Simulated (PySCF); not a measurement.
Cartesian coordinates in Å; atom numbers follow the order of the lines, from 1:
```xyz
22

Hf    0.135    0.285    0.083
O    -1.556    0.324   -0.850
C    -2.778    0.292   -1.491
O     0.770    2.061    0.498
C     0.985    3.350    0.947
O    -0.040   -0.796    1.677
C    -0.192   -1.623    2.771
N     1.562   -0.542   -1.170
Si    1.432   -2.083   -1.951
H    -2.837   -0.556   -2.198
H    -3.608    0.184   -0.769
H    -2.953    1.220   -2.066
H     0.235    4.050    0.535
H     0.932    3.408    2.049
H     1.983    3.712    0.641
H    -1.237   -1.621    3.134
H     0.453   -1.302    3.608
H     0.075   -2.667    2.525
H     2.404   -0.016   -1.401
H     1.333   -2.001   -3.446
H     2.569   -3.011   -1.642
H     0.168   -2.711   -1.442
```

Geometry: PBE0-D3(BJ)/def2-SVP; GIAO shifts from PySCF, gas phase, scalar relativity only through the core potential, averaged over equivalent atoms.

At PBE0/pcSseg-1 (def2-TZVP on Hf) (248 basis functions, 94 s wall time on 1 thread of an Arm Neoverse V1, shared host):
```json
{"atoms": "O2/O4/O6", "δ (ppm)": "151.1"}
{"atoms": "C3/C5/C7", "δ (ppm)": "59.8"}
{"atoms": "N8", "δ (ppm)": "84.8"}
{"atoms": "Si9", "δ (ppm)": "-61.6"}
{"atoms": "H20/H21/H22", "δ (ppm)": "4.70"}
{"atoms": "H10/H11/H12/H13/H14/H15/H16/H17/H18", "δ (ppm)": "3.97"}
{"atoms": "H19", "δ (ppm)": "1.82"}
```

Shifts are taken against calculated references (same method and geometry level): $^{17}$O (σref 334.56) against H2O; $^{13}$C (σref 184.41), $^{29}$Si (σref 351.99), $^{1}$H (σref 31.27) against TMS; $^{15}$N (σref 265.67) vs NH3.

Estimate the result of repeating the calculation with wB97X-D/pcSseg-1 (def2-TZVP on Hf).

Results:


| atoms | δ at wB97X-D/pcSseg-1 (def2-TZVP on Hf) | change |
| --- | --- | --- |
| O2/O4/O6 | 139.2 | -11.9 |
| C3/C5/C7 | 59.1 | -0.7 |
| N8 | 78.2 | -6.6 |
| Si9 | -60.8 | +0.8 |
| H20/H21/H22 | 4.61 | -0.09 |
| H10/H11/H12/H13/H14/H15/H16/H17/H18 | 3.89 | -0.08 |
| H19 | 1.73 | -0.09 |

Scale: $^{17}$O (σref 333.19) vs H2O; TMS for $^{13}$C (σref 184.54) and $^{29}$Si (σref 352.93) and $^{1}$H (σref 31.38); NH3 for $^{15}$N (σref 263.98) (reference shieldings calculated alike).

The largest change is at O2/O4/O6 (oxygen bonded to C, Hf). Cost: 248 basis functions, 98 s wall time on 1 thread of an Arm Neoverse V1, shared host.

Hf is described by an effective core potential, so it has no shielding of its own here; spin–orbit effects on the atoms bonded to it, which can be large, are absent, and the values of these neighbours are rough. Experimental scales use liquid or dissolved standards, which lie at an offset from isolated NH3 (liquid NH3: subtract about 20 ppm) and H2O (liquid H2O: subtract about 36 ppm).
